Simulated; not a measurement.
Starting geometry of a relaxation: Ti(OH)3 (intended: SMILES [OH][Ti]([OH])[OH]), all coordinates scaled by 0.88.

```xyz
7

Ti     0.0547    -0.1143     0.1017
O      1.3412    -0.3026    -0.6499
H      1.9561    -0.0771    -1.1823
O     -0.2776    -0.8041     1.4177
H     -0.9630    -0.8171     1.9137
O     -0.9984     0.8117    -0.4610
H     -1.1130     1.3035    -1.1399
```
Charge 0, spin multiplicity 2.

The numbers are results of B3LYP (VWN5)/def2-TZVP, unrestricted as run, not measurements.

After 14 energy evaluations the energy has fallen by 189.6 kcal/mol and the intended bonds are there. Against the start: No longer counted as bonds: Ti1–H5 (2.19 → 2.70 Å), Ti1–H7 (2.22 → 2.70 Å). The end point (C3h): minimum.

Final geometry:
Bonds (Å): Ti1–O2 1.814, Ti1–O4 1.814, Ti1–O6 1.814, O2–H3 0.957, O4–H5 0.957, O6–H7 0.957; angles (°): O2–Ti1–O4 120.0, O2–Ti1–O6 120.0, O4–Ti1–O6 120.0, Ti1–O2–H3 152.6, Ti1–O4–H5 152.7, Ti1–O6–H7 152.6.

At the end point <S²> = 0.75. The multiplicity was held at 2; other spin states were not compared, and one may lie lower. Bonds are judged by distance (1.2 times the sum of covalent radii, 1.32 for bridging hydrogen, 1.5 where pieces are held stiffly; atoms across a flat four-ring of two O, N, S or halogen bridges, and doubly bridged s-block atoms, are not joined).
